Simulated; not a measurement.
## Reading a saddle point

A first-order saddle point of GeH$_{8}$O$_{2}$, singlet, PBE0-D4/def2-TZVP, with one imaginary mode of 1388i cm⁻¹:

```xyz
11
angstrom
Ge -0.4332 -0.0315 -1.2900
H -0.4590 -1.2158 0.1323
H 0.4684 -1.0706 -1.9908
H -1.9497 -0.2768 -1.3940
H -0.2069 1.2592 -2.1697
H 0.5975 0.4370 1.1509
O 0.2069 1.0724 0.1890
H 0.1143 -1.0509 1.0321
O 0.7489 -0.5110 1.8338
H 0.6936 1.8372 -0.1295
H 0.2194 -0.4492 2.6358
```

Program: an electronic-structure code. Basis: def2-TZVPP and def2-QZVPP. Cores are frozen in the correlated methods. Filled d shells of the heavier atoms are correlated. The def2 sets are not built for correlating such inner shells, so the correlated values are less sure here. Extrapolation: Hartree–Fock as exp(−7.88 √X), correlation as X^−2.97.

Q: Which contacts change along the imaginary mode, and what lies on either side? (Judge from chemistry; the calculation decides.)

A: The calculation gives: The step is GeH₄ + H₂O + H₂O → GeH₄O ([OH][GeH3]) + H₂O + H₂, with the molecules in contact on both sides. Shortening one way: Ge1–O7, H2–H8, H6–O9; lengthening the same way: Ge1–H2, H6–O7, H8–O9.
```
  pair  one side (Å)  saddle (Å)  other side (Å)
Ge1–O7          3.19        1.95            1.80
 H2–H8          2.14        1.08            0.75
 H6–O9          1.89        1.18            0.97
Ge1–H2          1.54        1.85            3.86
 H6–O7          0.97        1.22            1.88
 H8–O9          0.96        1.16            2.48
```

Q: Which side is lower, and how far does the saddle lie above each? (Judge from chemistry; the value comes from the calculation.)

A: By the calculation: The side with Ge1–H2, H6–O7, H8–O9 short is lower by 7.3 kJ/mol; the saddle lies 209.2 kJ/mol above it and 201.9 kJ/mol above the other (CCSD(T) at an estimated basis limit (MP2 extrapolated from triple and quadruple zeta, plus CCSD(T) − MP2 in triple zeta); electronic energies).

T1 diagnostic: at most 0.013.

Labels in which every atom is bracketed show which atoms are joined, not bond orders.

For scale, one of the runs: CCSD(T)/def2-TZVPP, 222 basis functions (an equivalent command: `dft run in.yaml --threads 4`). Time: 93 s of wall clock on 4 CPU threads; the host was shared. Peak host memory: 3.7 GiB.
